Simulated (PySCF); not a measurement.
H4As2F4Ga2, singlet, geometry from GFN2-xTB (such geometries of metal compounds can be far from the true shape); PySCF with DF-REVPBE/STO-3G.

The PySCF input:
```python
from pyscf import gto, scf, dft

mol = gto.Mole()
mol.atom = '''
    Ga    1.26531324    1.17305256    0.54146804
    Ga   -0.96081441   -1.08955435   -0.41090801
    As    0.32204040    3.33058346    0.07443057
    H    -0.22281434    3.36374378    1.48172250
    H    -0.90975277    2.61474262   -0.38571392
    F     2.73892581    0.41405079    1.17682113
    F     0.72150626   -0.11475080   -1.06864127
    As   -0.84601771   -3.47434229   -0.41827585
    H    -1.55210633   -3.47678547    0.91491276
    H     0.47260851   -3.35986031    0.28907711
    F    -0.19809595   -0.14818381    1.27370445
    F    -2.14413035    0.18374569   -0.82638047
'''
mol.basis = 'sto-3g'
mol.verbose = 4
mol.build()

mf = dft.RKS(mol)
mf.xc = 'revpbe'
mf = mf.density_fit(auxbasis='def2-universal-jkfit')
mf.kernel()
```

Question: Predict the main parts of the log of this PySCF run.

Answer: 
```
PySCF version 2.14.0

[INPUT] verbose = 4
[INPUT] num. atoms = 12
[INPUT] num. electrons = 168
[INPUT] charge = 0
[INPUT] spin (= nelec alpha-beta = 2S) = 0
[INPUT] symmetry False subgroup None
[INPUT] Mole.unit = angstrom
[INPUT] Symbol           X                Y                Z      unit          X                Y                Z       unit  Magmom
[...]
nuclear repulsion = 1945.3351638817
number of shells = 48
number of NR pGTOs = 288
number of NR cGTOs = 96
basis = sto-3g
ecp = {}

******** <class 'pyscf.df.df_jk.DFRKS'> ********
method = DFRKS
initial guess = minao
damping factor = 0
level_shift factor = 0
DIIS = <class 'pyscf.scf.diis.CDIIS'>
diis_start_cycle = 1
diis_space = 8
diis_damp = 0
SCF conv_tol = 1e-09
SCF conv_tol_grad = None
SCF max_cycles = 50
direct_scf = False
XC library pyscf.dft.libxc version 7.1.2
    S. Lehtola, C. Steigemann, M. J. T. Oliveira, and M. A. L. Marques,  SoftwareX 7, 1–5 (2018)
XC functionals = revpbe
    Y. Zhang and W. Yang,  Phys. Rev. Lett. 80, 890 (1998)
    J. P. Perdew, K. Burke, and M. Ernzerhof,  Phys. Rev. Lett. 77, 3865 (1996)
    J. P. Perdew, K. Burke, and M. Ernzerhof,  Phys. Rev. Lett. 78, 1396 (1997)
radial grids:
    Treutler-Ahlrichs [JCP 102, 346 (1995); DOI:10.1063/1.469408] (M4) radial grids

becke partition: Becke, JCP 88, 2547 (1988); DOI:10.1063/1.454033
pruning grids: <function nwchem_prune>
grids dens level: 3
symmetrized grids: False
atomic radii adjust function: <function treutler_atomic_radii_adjust>
small_rho_cutoff = 0
Set gradient conv threshold to 3.16228e-05
Initial guess from minao.
tot grids = 178936
init E= -8611.10690743135
[...]
cycle= 1 E= -8620.5087251891  delta_E= -9.4  |g|= 0.855  |ddm|= 4.11
[...]
cycle= 2 E= -8534.76300751206  delta_E= 85.7  |g|=  7.9  |ddm|= 14.5
[...]
cycle= 3 E= -8620.02873022679  delta_E= -85.3  |g|= 1.65  |ddm|=   14
[...]
cycle= 4 E= -8620.83037162586  delta_E= -0.802  |g|= 0.673  |ddm|= 2.65
[...]
cycle= 5 E= -8620.83422878928  delta_E= -0.00386  |g|= 0.524  |ddm|= 1.47
[...]
cycle= 6 E= -8620.88577982424  delta_E= -0.0516  |g|= 0.466  |ddm|= 0.715
[...]
cycle= 7 E= -8620.88332590597  delta_E= 0.00245  |g|= 0.461  |ddm|= 0.206
[...]
cycle= 8 E= -8620.8690708095  delta_E= 0.0143  |g|= 0.501  |ddm|= 0.535
[...]
cycle= 9 E= -8618.30475846353  delta_E= 2.56  |g|= 2.61  |ddm|= 3.78
[...]
cycle= 10 E= -8618.91536067394  delta_E= -0.611  |g|= 2.23  |ddm|= 3.03

WARN: HOMO 0.0525689895048105 == LUMO 0.0535284042005767

cycle= 11 E= -8618.1507907695  delta_E= 0.765  |g|= 2.82  |ddm|= 3.08
[...]
cycle= 12 E= -8620.66535068871  delta_E= -2.51  |g|= 1.07  |ddm|= 3.11

WARN: HOMO 0.0544499234033807 == LUMO 0.0547178637970466

cycle= 13 E= -8617.95922573597  delta_E= 2.71  |g|= 2.96  |ddm|=  3.3

WARN: HOMO 0.0532136998381054 == LUMO 0.0533365732809414

cycle= 14 E= -8618.07440073443  delta_E= -0.115  |g|= 2.97  |ddm|= 1.81

WARN: HOMO 0.0494497805636643 == LUMO 0.0496337635691466

cycle= 15 E= -8618.20638682996  delta_E= -0.132  |g|=  2.9  |ddm|= 0.699
[...]
cycle= 16 E= -8618.37523871185  delta_E= -0.169  |g|= 2.83  |ddm|= 3.18
[...]
cycle= 17 E= -8620.54485251708  delta_E= -2.17  |g|= 0.855  |ddm|= 4.24
[...]
cycle= 18 E= -8614.24900588997  delta_E=  6.3  |g|= 4.76  |ddm|= 6.17
[...]
cycle= 19 E= -8603.51933257882  delta_E= 10.7  |g|= 9.13  |ddm|= 4.33
[...]
cycle= 20 E= -8603.68659235829  delta_E= -0.167  |g|= 8.72  |ddm|= 0.608
[...]
cycle= 21 E= -8603.34606260386  delta_E= 0.341  |g|= 8.99  |ddm|= 2.96
[...]
cycle= 22 E= -8592.33237443575  delta_E=   11  |g|= 10.8  |ddm|= 2.55
[...]
cycle= 23 E= -8589.37552188616  delta_E= 2.96  |g|= 10.8  |ddm|= 0.639
[...]
cycle= 24 E= -8579.33268519084  delta_E=   10  |g|= 8.74  |ddm|= 2.36
[...]
cycle= 25 E= -8578.82984053152  delta_E= 0.503  |g|= 7.48  |ddm|= 6.75
[...]
cycle= 26 E= -8606.50466350853  delta_E= -27.7  |g|=  4.3  |ddm|= 9.45
[...]
cycle= 27 E= -8602.2311476171  delta_E= 4.27  |g|= 3.18  |ddm|= 9.35
[...]
cycle= 28 E= -8557.15294341983  delta_E= 45.1  |g|= 6.84  |ddm|= 12.3
[...]
cycle= 29 E= -8616.21197140128  delta_E= -59.1  |g|= 3.17  |ddm|=  9.7
[...]
cycle= 30 E= -8610.80958244868  delta_E=  5.4  |g|= 4.78  |ddm|= 5.89
[...]
cycle= 31 E= -8620.081042802  delta_E= -9.27  |g|= 1.15  |ddm|= 5.31
[...]
cycle= 32 E= -8608.508053617  delta_E= 11.6  |g|= 6.92  |ddm|= 6.55
[...]
cycle= 33 E= -8608.17042470488  delta_E= 0.338  |g|= 7.03  |ddm|= 0.238
[...]
cycle= 34 E= -8614.99200182116  delta_E= -6.82  |g|= 5.09  |ddm|=  3.4
[...]
cycle= 35 E= -8607.00152329869  delta_E= 7.99  |g|= 7.66  |ddm|= 3.43
[...]
cycle= 36 E= -8589.19316605921  delta_E= 17.8  |g|=  7.8  |ddm|= 7.57
[...]
cycle= 37 E= -8568.06670274049  delta_E= 21.1  |g|= 6.21  |ddm|= 9.91
[...]
cycle= 38 E= -8609.31713392214  delta_E= -41.3  |g|= 4.44  |ddm|= 9.34
[...]
cycle= 39 E= -8620.7889473491  delta_E= -11.5  |g|= 0.767  |ddm|= 5.87
[...]
cycle= 40 E= -8582.86502153915  delta_E= 37.9  |g|=  9.8  |ddm|= 7.59
[...]
cycle= 41 E= -8579.76833736887  delta_E=  3.1  |g|= 9.54  |ddm|= 0.933
[...]
cycle= 42 E= -8578.30538242521  delta_E= 1.46  |g|= 9.25  |ddm|= 0.51
[...]
cycle= 43 E= -8575.17869694056  delta_E= 3.13  |g|= 8.21  |ddm|=  1.4
[...]
cycle= 44 E= -8573.40363469248  delta_E= 1.78  |g|=  7.5  |ddm|= 1.05
[...]
cycle= 45 E= -8576.34499669745  delta_E= -2.94  |g|= 8.69  |ddm|= 1.54
[...]
cycle= 46 E= -8620.11497781615  delta_E= -43.8  |g|= 1.57  |ddm|=  8.2
[...]
cycle= 47 E= -8604.03674363419  delta_E= 16.1  |g|= 8.17  |ddm|= 6.07
[...]
cycle= 48 E= -8601.55142506619  delta_E= 2.49  |g|= 4.45  |ddm|= 6.96
[...]
cycle= 49 E= -8620.25907213494  delta_E= -18.7  |g|= 0.977  |ddm|= 7.55
[...]
cycle= 50 E= -8590.78764762121  delta_E= 29.5  |g|=   12  |ddm|= 8.29
SCF not converged.
SCF energy = -8590.78764762121
```

The run did not converge; its last values are not results.
